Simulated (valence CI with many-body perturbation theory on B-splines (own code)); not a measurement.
## Energy levels of W3+

Computed by valence CI with perturbative core correlation (CI+MBPT): three valence electrons over a frozen Dirac-Fock core [Xe] 4f14, radial functions for each j: 7 s, 7 p, 8 d, 6 f, 4 g, 1 h, with the one-electron correlation potential Σ1 (screened to all orders), the two-electron term Σ2, the three-electron term Σ3, Breit, model QED; selected single and double excitations, second order for the rest, scaled by the run's own slope (own B-spline code, finite nucleus).

Against 56 firmly paired measured levels this calculation errs by 1218 cm⁻¹ on average and by 2923 at most. With 13 doubtful pairs counted in, the figures over all 69 are 1232 and 2923. The measured levels come from a selection out of J. Phys. B 45, 035001 (2012). Levels without a partner in it may be off by more, other configurations by 1,000 to 8,000 cm⁻¹.

Levels 226 to 239 of 239, with energies above the lowest level, 5d3 4F_3/2. "Leading %" is the weight of the configuration and term that name the level; weights of strongly mixed levels are sums over their largest components and can fall short, so below about 35 % the name and the second component can differ from the true leading terms, or belong to a minority configuration. In the jj column 3d3/2^4 stands for four electrons in 3d with j = 3/2.

| No. | Configuration | Term | J | E (cm⁻¹) | Leading % | Second component | g | Leading jj |
| --- | --- | --- | --- | --- | --- | --- | --- | --- |
| 226 | 5d2 5f | 2D° | 5/2 | 200987 | 35 | 25 % 5d2 5f 4G° | 1.031 | 5d3/2^2 5f5/2 (39 %) |
| 227 | 5d2 6d | 2D | 3/2 | 201115 | 53 | 14 % 5d 6p2 4F | 0.837 | 5d5/2^2 6d5/2 (35 %) |
| 228 | 5d2 7p | 4D° | 5/2 | 201292 | 23 | 21 % 5d2 7p 2F° | 1.065 | 5d3/2 5d5/2 7p3/2 (59 %) |
| 229 | 5d2 7p | 2F° | 7/2 | 201393 | 17 | 14 % 5d2 7p 4D° | 1.134 | 5d3/2 5d5/2 7p3/2 (37 %) |
| 230 | 5d2 7p | 4G° | 9/2 | 201524 | 74 | 12 % 5d2 5f 4G° | 1.174 | 5d3/2 5d5/2 7p3/2 (49 %) |
| 231 | 5d2 7p | 2D° | 3/2 | 201553 | 25 | 19 % 5d2 5f 2P° | 1.096 | 5d3/2 5d5/2 7p3/2 (44 %) |
| 232 | 5d2 6d | 2D | 5/2 | 201568 | 67 | 15 % 5d2 6d 2F | 1.136 | 5d5/2^2 6d5/2 (54 %) |
| 233 | 5d2 5f | 2P° | 3/2 | 201757 | 35 | 12 % 5d2 7p 4D° | 1.107 | 5d3/2 5d5/2 5f7/2 (37 %) |
| 234 | 5d2 5f | 4P° | 5/2 | 201808 | 28 | 22 % 5d2 5f 2D° | 1.144 | 5d3/2 5d5/2 5f7/2 (34 %) |
| 235 | 5d2 5f | 2G° | 7/2 | 201894 | 43 | 16 % 5d2 5f 4F° | 1.045 | 5d3/2^2 5f7/2 (39 %) |
| 236 | 5d2 5f | 2S° | 1/2 | 201939 | 24 | 18 % 6s2 6p 2P° | 1.056 | 5d5/2^2 5f7/2 (41 %) |
| 237 | 5d2 5f | 2I° | 13/2 | 202030 | 80 | 10 % 5d2 5f 4H° | 1.085 | 5d5/2^2 5f7/2 (46 %) |
| 238 | 5d2 7p | 4F° | 7/2 | 202175 | 50 | 12 % 5d2 7p 4D° | 1.205 | 5d5/2^2 7p1/2 (26 %) |
| 239 | 5d2 5f | 4S° | 3/2 | 202260 | 28 | 25 % 5d2 5f 4P° | 1.528 | 5d3/2 5d5/2 5f5/2 (41 %) |

Names give the largest LS component (configuration and term), which can be under half, so a name can repeat, a term be missing and a line seem to break the LS rules; names also repeat where a configuration has a term twice.

Where two levels of one J and parity lie close, their mixing, g and order are uncertain.

Cost: the run behind this took 2.8 min of wall time on one thread of Intel Xeon at 2.3 GHz. The host was shared with other jobs, which can slow a run.
